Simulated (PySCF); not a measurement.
Work out the structure from these simulated measurements.

Formula: C4H10GeO3.

| Quantity | Value |
| --- | --- |
| Dipole | 1.61 D [wB97X-D/def2-SVPD] |
| Rotational structure | rotational constants A, B, C: 2.285, 0.921, 0.714 GHz [PBE0-D3(BJ)/def2-SVP] |
| XPS | C1s 290.4 (×2), C1s 292.0, C1s 294.4, O1s 537.3, O1s 538.1, O1s 540.1 eV [ΔSCF SCAN, pcX-2 on the ionised atom, pcseg-1 elsewhere, spin-free X2C] |
| Valence photoelectron | vertical ionisation energy: 9.65 eV [ΔSCF wB97X-D/def2-SVPD] |
| 1H NMR | chemical shifts (computed TMS as zero) by class: 6.32 (1 H), 4.98 (2 H), 3.76 (1 H), 1.26 (6 H) ppm [GIAO PBE0/pcSseg-1] |
| 13C NMR | chemical shifts (computed TMS as zero) by class: 182.9 (1 C), 71.0 (1 C), 26.3 (2 C) ppm [GIAO PBE0/pcSseg-1] |
| UV, strongest line | among the 10 lowest singlet transitions: S4 at 7.28 eV (170 nm, f = 0.108) [TDDFT wB97X-D/def2-SVPD] |

Electronic properties: PySCF, gas phase, density fitting. Levels stand in brackets. Isolated species at its PBE0-D3(BJ)/def2-SVP geometry (one conformer only). The calculation (core ionisation apart) is non-relativistic and has no spin–orbit coupling, an omission that weighs most on germanium. NMR values are class means; diastereotopic atoms form classes of their own.

Q: Give a SMILES that accounts for the data.

A: Numbering: `[CH3:1][CH:2]([CH3:3])[O:4][GeH2:5][C:6](=[O:7])[OH:8]`. 4 carbons fall into 3 classes; from least to most shielded: carbonyl carbon [C6] (182.9 ppm), sp3 carbon bound to oxygen [C2] (71.0 ppm), methyl carbon [C1/C3] (26.3 ppm, 2 C). Hydrogen classes from least to most shielded: 1 H on an acid hydroxyl oxygen, O8 (6.32 ppm), 2 H on a germanium bonded to C, O and 2 H, Ge5 (4.98 ppm), 1 H on an sp3 carbon bound to oxygen, C2 (3.76 ppm), 6 H on 2 methyl carbons, C1/C3 (1.26 ppm, a mean of values up to 1.0 ppm apart in this geometry). The core levels belong to: C1s 290.4 eV, methyl carbon [C1/C3]; C1s 292.0 eV, sp3 carbon bound to oxygen [C2]; C1s 294.4 eV, carbonyl carbon [C6]; O1s 537.3 eV, oxygen bonded to C and Ge [O4]; O1s 538.1 eV, acid carbonyl oxygen [O7]; O1s 540.1 eV, acid hydroxyl oxygen [O8]. One atom of each topological class was ionised and stands for its class. No core level of Ge was computed. The first electron is taken from the HOMO, whose largest Löwdin shares are 0.33 on the oxygen bonded to C and Ge, 0.25 on the acid carbonyl oxygen, 0.10 on the carbonyl carbon and 0.08 on the germanium bonded to C, O and 2 H. The optimised geometry has point group C1 and is an asymmetric top. Structure: `CC(C)[O][GeH2][C](=O)O`. Computed isomers that give other values at the same levels: `[GeH3][O][C@@H]1CCOCO1` (rotational constant A: 3.378 GHz; this holds for the one conformer computed). The assignments are read from this structure; whether some other isomer fits the data as well wasn't checked. NMR values of atoms bound to Ge lack the spin–orbit term that these neighbours bring.

Shape of the structure used: `[CH3:1][CH:2]([CH3:3])[O:4][GeH2:5][C:6](=[O:7])[OH:8]`: C1–C2–O4–Ge5 -128°, C2–O4–Ge5–C6 66°, O4–Ge5–C6–O7 177°, H–O8–C6–Ge5 180°.

Timing: 5 timed runs behind this (inputs of 18 atoms) took 44 s to 8.6 min of wall time each (median 5 min), on one thread of Arm Neoverse V2 (where recorded). Among them: PBE0/pcSseg-1 NMR shielding, 44 s; TDDFT wB97X-D/def2-SVPD, 5 min; PBE0-D3(BJ)/def2-SVP geometry optimisation (2 runs), 5 to 8.6 min each. The times give a sense of scale, and aren't a controlled comparison. Some hosts were shared with other jobs.
